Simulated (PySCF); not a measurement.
All values below come from TPSSh-D3(BJ)/def2-TZVP // TPSS-D3(BJ)/def2-SVP run with PySCF 2.14.0. All species are isolated molecules in the gas phase. 

Reference species: [Pt(CO)4] (neutral, multiplicity 1).

| Property | Result |
|---|---|
| LUMO | -1.68 eV |
| HOMO | -7.15 eV |

Changed species: [Pt(CO)3(CNH)] (L = CNH; the reference has L = CO).

Question: Predict the effect on the LUMO and HOMO.

Answer: the LUMO increases by 0.47 eV, to -1.21 eV; the HOMO rises by 0.67 eV, to -6.48 eV.
